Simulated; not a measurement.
All-electron atom: Pb20+ in [Kr] 4d10 4f13.75 5s2 5d0.25 (fractional occupations, a model configuration). Calculated with a radial shooting solver on a logarithmic mesh with Libxc functionals: scalar-relativistic Kohn-Sham, exchange-only PBE, spin-polarised, spherical densities, point nucleus; open shells are filled with parallel spins first (spin-orbit coupling, left out, can overturn this in heavy ions).

Normalised radial functions P(r) = r R(r), r in bohr:

| r | 4d down | 4f down | 5p down |
|---|---|---|---|
| 0.002688 | 0.0004 | 0.0000 | 0.0178 |
| 0.0035 | 0.0009 | 0.0000 | 0.0273 |
| 0.004593 | 0.0019 | 0.0000 | 0.0420 |
| 0.005981 | 0.0038 | 0.0000 | 0.0631 |
| 0.007851 | 0.0078 | 0.0001 | 0.0946 |
| 0.01031 | 0.0157 | 0.0002 | 0.1387 |
| 0.01342 | 0.0307 | 0.0005 | 0.1949 |
| 0.01761 | 0.0600 | 0.0014 | 0.2644 |
| 0.02293 | 0.1116 | 0.0036 | 0.3336 |
| 0.0301 | 0.2029 | 0.0091 | 0.3841 |
| 0.03951 | 0.3487 | 0.0224 | 0.3752 |
| 0.05145 | 0.5491 | 0.0510 | 0.2662 |
| 0.06753 | 0.7923 | 0.1129 | 0.0271 |
| 0.08794 | 0.9853 | 0.2279 | -0.2822 |
| 0.1154 | 0.9887 | 0.4314 | -0.5230 |
| 0.1515 | 0.6247 | 0.7349 | -0.4603 |
| 0.1973 | -0.1156 | 1.0935 | -0.0169 |
| 0.259 | -1.0356 | 1.4264 | 0.5802 |
| 0.3372 | -1.6421 | 1.5752 | 0.7767 |
| 0.4426 | -1.6455 | 1.4514 | 0.2437 |
| 0.5763 | -1.1522 | 1.0978 | -0.6852 |
| 0.7564 | -0.5455 | 0.6421 | -1.3051 |
| 0.9929 | -0.1630 | 0.2698 | -1.1398 |
| 1.293 | -0.0289 | 0.0760 | -0.5669 |
| 1.697 | -0.0023 | 0.0113 | -0.1440 |
| 2.21 | -0.0001 | 0.0008 | -0.0176 |
| 2.9 | 0.0000 | 0.0000 | -0.0007 |

4d down: eigenvalue -857.29 eV, 1 radial node at r = 0.190 bohr, <r> = 0.424 bohr, 90 % of the charge inside 0.629 bohr. 4f down: eigenvalue -585.93 eV, 0 radial nodes, <r> = 0.433 bohr, 90 % of the charge inside 0.676 bohr. 5p down (empty): eigenvalue -488.49 eV, 3 radial nodes at r = 0.0692, 0.199, 0.476 bohr, <r> = 0.841 bohr, 90 % of the charge inside 1.18 bohr.

Timing: the calculation behind this needed 0.31 s of wall time on one thread (processor not recorded).
